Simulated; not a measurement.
System: C₃H₆O, charge 0, multiplicity 1. 
Geometry from a B3LYP-D3(BJ)/def2-TZVP optimisation:
SMILES: CCC=O
```xyz
10

C     -1.5238     0.0613     0.0765
C     -0.3288    -0.3284    -0.7795
C      1.0078    -0.0772    -0.1359
O      1.1675     0.3908     0.9614
H     -1.5255    -0.4909     1.0163
H     -1.4953     1.1225     0.3239
H     -2.4572    -0.1461    -0.4476
H     -0.3236     0.2053    -1.7384
H     -0.3534    -1.3908    -1.0534
H      1.8839    -0.3607    -0.7585
```
Charge 0, spin multiplicity 1.

Basis-set convergence of Hartree-Fock and MP2 correlation energies (hartree) with the program. Valence correlation only, unless marked. Spin-orbit coupling is left out. Non-relativistic.

| basis | functions | E(HF) | E(corr, MP2) |
|---|---|---|---|
| cc-pVDZ | - | -191.96791 | -0.59961 |
| cc-pVTZ | 204 | ? | ? |

Task: Fill in the missing entries.

Result: 
- cc-pVTZ, E(HF): -192.02369
- cc-pVTZ, E(corr, MP2): -0.74120
